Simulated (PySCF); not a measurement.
## Telling isomers of C₃H₇NO₂Si₂ apart by NMR

PySCF 2.14 calculation with shielding tensors at PBE0/pcSseg-1 (GIAO) and geometry from GFN2-xTB; averaged over atoms made equivalent by symmetry, fast rotation or ring inversion, a single conformation, in vacuum, non-relativistic Hamiltonian.

References, each an isolated molecule treated in the same way: TMS for ¹H, ¹³C. Where no couplings were computed, multiplicities follow the n + 1 count of equivalent neighbours, and m marks all less simple cases (inequivalent or close neighbours, rings, F or P nearby). Shifts are as computed. Against solution values, carbons near 30 ppm lie about +3 ppm off and those near 130 ppm about +5 ppm. Of 1309 compounds with measured shifts, 239 miss one by over three times the rms of a fit or turn the order of signals round; such compounds aren't used in these exercises.

(1) Tabulate the signals of `CC1=N[SiH2]O[SiH2]C1=O`, `CC1=N[Si@@H](O[SiH3])C1=O`, `N#C[C@@]([SiH3])(C=O)O[SiH3]`, `C[Si@]([SiH3])(C#N)OC=O` and their relative energies.

(2) What is the quickest way to tell CC1=N[SiH2]O[SiH2]C1=O from C[Si@]([SiH3])(C#N)OC=O?

(3) What is the quickest way to tell CC1=N[Si@@H](O[SiH3])C1=O from C[Si@]([SiH3])(C#N)OC=O?

(4) What is the quickest way to tell CC1=N[SiH2]O[SiH2]C1=O from CC1=N[Si@@H](O[SiH3])C1=O?

Results:

(1) 
| SMILES | carbon types | δC | δH | E rel. (kcal/mol) |
| --- | --- | --- | --- | --- |
| CC1=N[SiH2]O[SiH2]C1=O | 2×C 1×CH3 | 240.1, 195.0, 28.0 | 5.40 (s, 2H), 5.22 (s, 2H), 2.43 (s, 3H) | 0.0 |
| CC1=N[Si@@H](O[SiH3])C1=O | 2×C 1×CH3 | 216.8, 210.1, 19.7 | 5.44 (s, 1H), 5.22 (s, 3H), 2.56 (s, 3H) | 14.5 |
| N#C[C@@]([SiH3])(C=O)O[SiH3] | 2×C 1×CH | 201.4, 118.3, 71.0 | 9.65 (s, 1H), 5.15 (s, 3H), 4.26 (s, 3H) | 65.4 |
| C[Si@]([SiH3])(C#N)OC=O | 1×C 1×CH 1×CH3 | 166.9, 125.5, 3.6 | 8.14 (s, 1H), 3.91 (s, 3H), 0.76 (s, 3H) | 11.7 |

Energies are electronic energies at PBE0/pcSseg-1 on these geometries, without zero-point or thermal terms, each for the one conformer computed, which needn't be the lowest.

(2) Both give the same number of carbon signals, but DEPT or the intensities differ. The first has a carbonyl carbon (C) at 240.1 ppm, the second a carbonyl carbon (CH) at 166.9 ppm. In the proton spectra the most deshielded non-exchanging signals are 5.40 (s, 2H) and 8.14 (s, 1H).

(3) Both give the same number of carbon signals, but DEPT or the intensities differ. The first has a carbonyl carbon (C) at 216.8 ppm, the second a carbonyl carbon (CH) at 166.9 ppm. In the proton spectra the most deshielded non-exchanging signals are 5.44 (s, 1H) and 8.14 (s, 1H).

(4) Both give the same number of carbon signals, with the same numbers of each carbon type, so the positions decide. The first has a carbonyl carbon (C) at 240.1 ppm, the second a carbonyl carbon (C) at 216.8 ppm.

Run times: 4 timed runs behind this (PBE0/pcSseg-1 NMR shielding; inputs of 15 atoms) took 53 to 76 s of wall time each, on one thread of Arm Neoverse N1. The hosts were shared, so the times are rough.
